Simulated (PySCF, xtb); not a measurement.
B(H)2(F)(SH2) (BFH₄S), SMILES BF.S (of its parts, which are bonded in the computed structure), neutral, multiplicity 1.

Harmonic wavenumbers (cm⁻¹) from GFN2-xTB (xtb) at its own minimum, in rising order: 129, 189, 300, 435, 494, 753, 950, 969, 1030, 1138, 1213, 2428, 2433, 2557, 2579.

Task: What does B3LYP-D3(BJ)/def2-TZVP in PySCF give at its own minimum? (The exact figures need the calculation; the answer reports its results.)

Result: 82, 114, 200, 305, 404, 686, 1003, 1050, 1118, 1214, 1293, 2555, 2637, 2679, 2692. Paired by order, the mean absolute difference is 97 cm⁻¹ and the zero-point energies are 25.2 and 25.8 kcal/mol.
